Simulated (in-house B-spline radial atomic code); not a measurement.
Orbital energies and mean radii along the 43-electron series, configuration 1s2 2s2 2p6 3s2 3p6 3d10 4s2 4p6 4d3/2(4) 4d5/2(3). The effective charge is n√(-2ε), a non-relativistic measure. Computed with an all-electron radial atomic-structure program (B-spline basis): Dirac-Hartree-Fock, jj configuration that fills j = l - 1/2 first, finite nuclei.

```csv
ion,Z,energy of 4d3/2 (Eh),mean radius of 4d3/2 (bohr),energy of 3d3/2 (Eh),mean radius of 3d3/2 (bohr),effective charge of 4d3/2
Fr44+,87,-86.816,0.33639,-190.38,0.14326,52.708
Ra45+,88,-90.295,0.33058,-197.17,0.14111,53.753
Ac46+,89,-93.842,0.32496,-204.08,0.13902,54.799
Th47+,90,-97.457,0.31953,-211.1,0.13698,55.845
Pa48+,91,?,?,?,?,?
U49+,92,-104.89,0.30915,-225.53,0.13306,57.936
Np50+,93,-108.72,0.3042,-232.93,0.13118,58.982
Pu51+,94,-112.61,0.2994,-240.46,0.12934,60.029
Am52+,95,?,?,?,?,?
Cm53+,96,-120.6,0.2902,-255.88,0.1258,62.122
Bk54+,97,-124.7,0.2858,-263.78,0.12409,63.169
Cf55+,98,?,?,?,?,?
Es56+,99,-133.11,0.27737,-279.95,0.12079,65.265
Fm57+,100,-137.42,0.27332,-288.23,0.1192,66.313
Md58+,101,-141.8,0.26938,-296.63,0.11765,67.362
No59+,102,-146.26,0.26555,-305.16,0.11613,68.412
```

Q: Fill in the row of Pa48+.

A: energy of 4d3/2 (Eh): -101.14; mean radius of 4d3/2 (bohr): 0.31426; energy of 3d3/2 (Eh): -218.26; mean radius of 3d3/2 (bohr): 0.135; effective charge of 4d3/2: 56.89.

Q: Fill in the row of Am52+.

A: energy of 4d3/2 (Eh): -116.57; mean radius of 4d3/2 (bohr): 0.29473; energy of 3d3/2 (Eh): -248.11; mean radius of 3d3/2 (bohr): 0.12755; effective charge of 4d3/2: 61.075.

Q: Fill in the row of Cf55+.

A: energy of 4d3/2 (Eh): -128.87; mean radius of 4d3/2 (bohr): 0.28153; energy of 3d3/2 (Eh): -271.8; mean radius of 3d3/2 (bohr): 0.12242; effective charge of 4d3/2: 64.217.

Q: How does the screening of 4d3/2 change?

A: Z less the effective charge goes from 34.29 at Z = 87 to 33.59 at Z = 102; as the effective charge is taken from the energy by the non-relativistic formula, relativistic binding enters this too.

Timing: 16 timed runs behind this took 0.35 to 0.61 s of wall time each (median 0.56 s), on one thread (processor not recorded).
